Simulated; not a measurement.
A set of 12 reactions (ligand exchange), with CCSD(T)/CBS values in kJ/mol:

```tsv
reaction	ΔE
`BC(=O)N=C` + `O[Si](O)(O)O` → `BO[Si](O)(O)O` + `C=NC=O`	-131.4
`BB(C)CCl` + H–F → `BB(C)F` + `CCl`	-122.1
`O[SiH2]N[SiH3]` + `C=N` → `C=N[SiH2]N[SiH3]` + H₂O	57.4
`C#C[SiH2]C=O` + `O[SiH3]` → `O=C[SiH2]O[SiH3]` + `C#C`	-77.8
`BOCCC` + `OC[AsH2]` → `B[AsH]CO` + `CCCO`	124.1
`CB(Cl)B[SiH3]` + `[OH][Zn][O][SiH3]` → `[SiH3][O][Zn][O][SiH3]` + `BB(C)Cl`	-111.1
`C[S][Mg][S]C` + H₂S → `C[S][Mg][SH]` + CH₃SH	-18.3
`[NH2][Zr]([F])([F])[F]` + H–F → `[F][Zr]([F])([F])[F]` + NH₃	-109.7
`O[SiH2]C(O)(F)F` + `O[SiH](O)S` → `O[SiH2]S[SiH](O)O` + `OC(F)F`	-110.9
`F[C@H]1C[C@@H]1[AlH2]` + `N=C[SeH]` → `[AlH2]/[N]=C\[SeH]` + `FC1CC1`	-92.2
`[SiH3]C1C[AsH]1` + `[CH3][In]([OH])[F]` → `[CH3][In]([F])[O][SiH3]` + `C1C[AsH]1`	-98.3
`[CH3][Ga]([F])[SH]` + H₂Se → `[F][Ga]([SH])[SeH]` + CH₄	-105.5
```

Program: an electronic-structure code. Geometries: PBE0-D4/def2-TZVP. ΔE: electronic, gas phase. CCSD(T)/CBS adds triple-zeta CCSD(T) − MP2 to the extrapolated MP2 energy (def2 sets, frozen cores). This one scheme is used for every species. DFT in def2-TZVPP. def2 core potentials past Kr. For As, Ga, In, Mg, Se, Zr outer-core shells are correlated without core-valence functions, which leaves a few kJ/mol of doubt a bond. Scalar relativity is left out up to krypton. Each species was taken in one conformer, which may not be the lowest. Close contacts that the SMILES don't draw, and that count in the energies: O···B 1.66 Å in `BC(=O)N=C`.

(1) Give the mean, mean absolute and largest difference (level minus CCSD(T)/CBS, kJ/mol) for: PBE-D4, r2SCAN-D4, PBE0-D4, ωB97M-V, PBE, r2SCAN, PBE0, HF/def2-TZVPP, MP2/def2-TZVPP, SCS-MP2/def2-TZVPP, CCSD/def2-TZVPP, HF/def2-QZVPP, MP2/def2-QZVPP, CCSD/CBS(def2). (Best estimate.)

The largest T1 diagnostic in the set is 0.018, for `BC(=O)N=C` (customary mark 0.02).

CCSD(T)/CBS is a level of theory with its own doubt, and the functionals carry their triple-zeta basis error, so these figures describe this set and don't rank the functionals.

Results:

(1) The program gave:
```
             level   mean  mean absolute  largest
            PBE-D4    6.8            9.6     32.7
         r2SCAN-D4    0.6            6.5     21.0
           PBE0-D4    2.8            6.3     20.0
           ωB97M-V    0.1            3.2     -8.4
               PBE    6.8           10.3     33.9
            r2SCAN    0.5            6.8     21.4
              PBE0    2.8            6.4     21.2
     HF/def2-TZVPP  -14.1           18.2    -43.3
    MP2/def2-TZVPP   -1.6            2.6     -8.6
SCS-MP2/def2-TZVPP   -3.3            4.6    -13.0
   CCSD/def2-TZVPP   -2.1            3.6     -8.5
     HF/def2-QZVPP  -14.6           19.0    -44.9
    MP2/def2-QZVPP   -1.5            2.8     -8.3
    CCSD/CBS(def2)   -1.6            2.4     -6.6
```

Wall times of runs on species here (2 to 14 atoms): PBE-D4/def2-TZVPP single point (47 runs), 0.2 to 9.1 s each on 2 to 4 threads, plus one NVIDIA H100 GPU for 2 of the runs; B97M-V/def2-TZVPP single point (40 runs), 0.45 to 21 s each on 2 to 4 threads, plus one NVIDIA H100 GPU for one of the runs; MP2/def2-QZVPP single point (32 runs), 4.3 to 35 s each on 2 to 4 threads, plus one NVIDIA H100 GPU for 2 of the runs; PBE0-D4/def2-TZVP vibrational analysis (40 runs), 0.8 s to 4.1 min each on 2 to 4 threads, plus one NVIDIA H100 GPU for 3 of the runs. They ran on various AMD EPYC, Arm Neoverse and Intel Xeon processors (where recorded). Some hosts and some GPUs were shared with other jobs. The program was a development build.
